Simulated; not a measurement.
Results of a calculation; reference values are marked as such.
The francium ion Fr+, 86 electrons, occupied as [Hg] 6p5.5 6d0.5 (fractional occupations, a model configuration).

Code: a radial shooting solver on a logarithmic mesh with Libxc functionals. Model: scalar-relativistic Kohn-Sham, LDA (Slater exchange, Perdew-Wang correlation), spin-polarised, spherical densities, point nucleus; open shells are filled with parallel spins first (spin-orbit coupling, left out, can overturn this in heavy ions).

Energy parts (Ry):
part                        energy
total                  -48491.3877
kinetic                 55861.2445
electron-nucleus      -121826.2218
Hartree                 18304.0766
exchange-correlation     -830.4869

Orbitals (lengths in bohr, moments of r in powers of bohr; r(max) is where P^2 peaks; r(90%) holds 90 % of the orbital's charge):
orbital  occ.  eigenvalue (Ry)    r(max)      <r>       <r^4>  r(90%)
1s up       1        -7449.118  0.008949  0.01480   2.621e-07  0.0273
1s down     1        -7449.117  0.008949  0.01480   2.621e-07  0.0273
2s up       1        -1363.246   0.05253  0.06221  0.00003688  0.0970
2s down     1        -1363.245   0.05253  0.06221  0.00003688  0.0970
2p up       3        -1152.380   0.04427  0.05720  0.00003197  0.0935
2p down     3        -1152.379   0.04427  0.05720  0.00003197  0.0935
3s up       1        -336.6438    0.1483   0.1605    0.001311   0.236
3s down     1        -336.6430    0.1483   0.1605    0.001311   0.236
3p up       3        -277.2507    0.1498   0.1636    0.001508   0.245
3p down     3        -277.2499    0.1498   0.1636    0.001508   0.245
3d up       5        -221.3115    0.1221   0.1484    0.001159   0.230
3d down     5        -221.3107    0.1221   0.1484    0.001159   0.230
4s up       1        -81.78480    0.3316   0.3503     0.02750   0.501
4s down     1        -81.78357    0.3316   0.3503     0.02750   0.501
4p up       3        -62.34989    0.3521   0.3754     0.03751   0.543
4p down     3        -62.34859    0.3521   0.3754     0.03750   0.543
4d up       5        -41.33144    0.3562   0.3916     0.04849   0.581
4d down     5        -41.33000    0.3562   0.3916     0.04849   0.581
4f up       7        -18.49849    0.3138   0.3972     0.06425   0.622
4f down     7        -18.49695    0.3138   0.3972     0.06424   0.622
5s up       1        -16.83873    0.7031   0.7491      0.5576    1.06
5s down     1        -16.83528    0.7031   0.7491      0.5575    1.06
5p up       3        -11.07866    0.7821   0.8473      0.9437    1.21
5p down     3        -11.07489    0.7821   0.8472      0.9428    1.21
5d up       5         -4.76628    0.9075    1.034       2.340    1.52
5d down     5         -4.76006    0.9074    1.033       2.328    1.52
6s up       1         -2.62141     1.572    1.748       17.18    2.50
6s down     1         -2.59832     1.570    1.745       17.04    2.50
6p up       3         -1.39807     1.920    2.211       46.80    3.22
6p down   2.5         -1.36888     1.916    2.207       46.57    3.22
6d up     0.5         -0.37472     3.140    3.941       565.9    6.05
6d down     0         -0.34619     3.155    4.018       632.0    6.22

The highest occupied level is 6d up at -5.098 eV. Summed over all electrons, <r^2> = 70.65 bohr^2, which gives a Langevin (diamagnetic) susceptibility term of -56 x 10^-6 cm^3/mol. The density falls to 0.001 e/bohr^3 at r = 4.37 bohr.

Time and hardware: the calculation behind this took 0.34 s (wall time) on one thread (processor not recorded).
